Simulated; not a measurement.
Gas-phase electronic energies from the program, PBE0-D4/def2-TZVP geometries. CBS: MP2 limit from def2 TZ/QZ plus the TZ coupled-cluster correction, frozen cores. This one scheme is used for every species. DFT in def2-TZVPP. Each species was taken in one conformer, which may not be the lowest.

`[CH3][Al]([NH2])[OH]` + H₂ → `[CH3][AlH][OH]` + NH₃  (hydrogenolysis of the Al–N bond)

CCSD(T)/CBS gives +73.6 kJ/mol.

(1) Another level gave +73.8 kJ/mol. Which?
A. HF/def2-TZVPP
B. BLYP-D4/def2-TZVPP
C. BHLYP/def2-TZVPP
D. LDA (SPW92)/def2-TZVPP

Largest T1 diagnostic among the species: 0.011.

## Answers

(1) B. BLYP-D4 73.8, HF/def2-TZVPP 57.1, BHLYP 65.4, LDA (SPW92) 69.8 kJ/mol.

At CCSD(T), def2-SVP lies −11.0 kJ/mol from the extrapolated value and def2-TZVPP −2.7 kJ/mol. The D4 term adds +6.3 kJ/mol with B3LYP and +3.5 kJ/mol with PBE0; it sums over pairs of atoms, weighted by their polarisabilities, and B3LYP, whose exchange is more repulsive, gets the larger term.

B3LYP here is the variant with VWN-RPA as its local correlation; programs differ in this.

CCSD(T)/CBS has its own doubt, a few kJ/mol and more with outer-core shells, so smaller differences from it don't rank the levels.

Wall-clock times of runs on species here (2 to 10 atoms): CCSD(T)/def2-SVP single point (4 runs), 0.1 to 3.6 s each; PBE0-D4/def2-TZVP vibrational analysis (4 runs), 0.15 s to 2.2 min each. They ran on 2 threads of AMD EPYC 7R13 (where recorded). Some hosts were shared, and the program was a development build.
